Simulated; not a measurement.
All-electron atom: Ho IV in [Xe] 4f10.

All-electron calculation, Dirac Kohn-Sham, revPBE, spin-unpolarised, spherical densities, point nucleus; open shells are shared between the two j in proportion to 2j + 1. Program: a radial shooting solver on a logarithmic mesh with Libxc functionals.

Energy parts (hartree):
part                       energy
total                 -12627.1628
kinetic                13896.8993
electron-nucleus      -31116.1782
Hartree                 4863.2238
exchange-correlation    -271.1077

Orbitals (lengths in bohr, moments of r in powers of bohr):
| orbital | occ. | eigenvalue (hartree) | <1/r> |
|---|---|---|---|
| 1s1/2 | 2 | -2038.517 | 76.09 |
| 2s1/2 | 2 | -341.7897 | 18.26 |
| 2p1/2 | 2 | -325.3119 | 18.23 |
| 2p3/2 | 4 | -293.8220 | 15.88 |
| 3s1/2 | 2 | -77.29606 | 6.676 |
| 3p1/2 | 2 | -70.09798 | 6.590 |
| 3p3/2 | 4 | -63.52073 | 5.993 |
| 3d3/2 | 4 | -51.20206 | 5.876 |
| 3d5/2 | 6 | -49.76541 | 5.729 |
| 4s1/2 | 2 | -16.24554 | 2.794 |
| 4p1/2 | 2 | -13.38726 | 2.685 |
| 4p3/2 | 4 | -11.90869 | 2.480 |
| 4d3/2 | 4 | -7.20652 | 2.261 |
| 4d5/2 | 6 | -6.93743 | 2.210 |
| 5s1/2 | 2 | -2.93844 | 1.066 |
| 5p1/2 | 2 | -2.14334 | 0.9471 |
| 5p3/2 | 4 | -1.94106 | 0.8782 |
| 4f5/2 | 4.28571 | -1.30671 | 1.676 |
| 4f7/2 | 5.71429 | -1.26817 | 1.654 |
| 5d3/2 | 0 | -0.92351 | 0.6132 |
| 5d5/2 | 0 | -0.90504 | 0.6001 |
| 6s1/2 | 0 | -0.85923 | 0.4232 |

The highest occupied level is 4f7/2 at -34.509 eV. The density falls to 0.001 e/bohr^3 at r = 3.16 bohr. Summed over all electrons, <r^2> = 33.71 bohr^2, which gives a Langevin (diamagnetic) susceptibility term of -26.7 x 10^-6 cm^3/mol. For comparison, the ionisation energy in NIST's Atomic Spectra Database is 42.5 eV (semi-empirical). In exact Kohn-Sham theory the highest level is minus the ionisation energy, but local and semilocal functionals leave it too shallow, through self-interaction and a potential that decays too fast; potentials with the right tail come closer.

Beside tabulated values, note that spin-unpolarised runs miss the spin-polarisation part of the exchange energy of open shells.

The calculation behind this took 0.2 s of wall time on one thread (processor not recorded).
